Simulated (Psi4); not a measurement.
The Psi4 input:
```
memory 2 GB

molecule {
1 2
  O    -1.48961561    0.17688023   -0.04245102
  Si   -0.00491603   -0.05453814    0.03992787
  O     1.49821866   -0.08143848   -0.02742276
}

set basis def2-svpd
set reference uks

energy('cam-b3lyp')
print_variables()
```

Q: Give the nuclear repulsion energy at the level CAM-B3LYP/def2-SVPD (Psi4).

A: 90.0602 Eh

Q: Give the <S^2> at the level CAM-B3LYP/def2-SVPD.

A: 0.808

Q: Estimate the number of basis functions that CAM-B3LYP/def2-SVPD returns for this input.

A: 70

Q: Predict the total energy from CAM-B3LYP/def2-SVPD.

A: -439.2266 Eh

These values belong to the state on which the SCF converged, which isn't shown to be the lowest.
